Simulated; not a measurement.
The gradient vanishes at this geometry of [AlBr2]+.

```xyz
3

Al    -1.1227     0.1340     0.2869
Br     0.4720     1.1499    -1.0613
Br     0.6507    -1.2839     0.7744
```
Charge +1, spin multiplicity 3.

**Question.** Is this stationary point a minimum or a saddle point for r2SCAN/def2-TZVP, unrestricted? Give the evidence from the Hessian.

**Answer.** Minimum. Modes (cm⁻¹): 114, 309, 394. At this level the state lies 228.7 kJ/mol above the end found at multiplicity 1. At this point <S²> = 2.01.
